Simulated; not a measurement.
Consider the substitution at a C–C bond: `C#C/C=C/C` + `[OH][SbH2]` → `C#C[O][SbH2]` + propene.

Computed with an electronic-structure code on PBE0-D4/def2-TZVP structures; ΔE is electronic, products minus reactants. CCSD(T)/CBS is the MP2 limit (def2-TZVPP, def2-QZVPP) plus CCSD(T) − MP2 in def2-TZVPP, frozen cores. DFT in def2-TZVPP. Elements past krypton have def2 core potentials. For Sb outer-core shells are correlated without core-valence functions, which leaves a few kJ/mol of doubt a bond.

| level | ΔE (kJ/mol) |
| --- | --- |
| PBE0-D4 | 64.6 |
| ωB97X-V | 60.4 |
| PBE | 65.2 |
| CCSD(T)/def2-TZVPP | 69.1 |

(1) What does CCSD(T)/CBS give? (Estimate.)

Largest T1 diagnostic among the species: 0.015.

Answers

(1) The program gave: +73.3 kJ/mol. The listed levels differ from it by -8.7, -12.9, -8.1, -4.2 kJ/mol.

At CCSD(T), def2-SVP lies −20.0 kJ/mol from the extrapolated value and def2-TZVPP −4.2 kJ/mol. Leaving LDA and LC-ωPBE aside and taking each functional with its dispersion term where it has one, the values, not all of them listed here, spread over 8.8 kJ/mol, from CAM-B3LYP-D4 to PBE-QIDH. In def2-TZVPP, CCSD(T) changes the Hartree–Fock value by +10.8 kJ/mol (the triples alone add +1.5 kJ/mol) and MP2 changes it by +16.4 kJ/mol.

CCSD(T)/CBS has its own doubt, a few kJ/mol and more with outer-core shells, so smaller differences from it don't rank the levels.

Wall times of runs on species here (5 to 11 atoms): PBE0-D4/def2-TZVPP single point (4 runs), 1.1 to 2 s each; PBE0-D4/def2-TZVP vibrational analysis (4 runs), 27 to 75 s each. They ran on 2 threads of various AMD EPYC and Arm Neoverse processors (where recorded). Some hosts were shared, so the times are rough. The program was a development build.
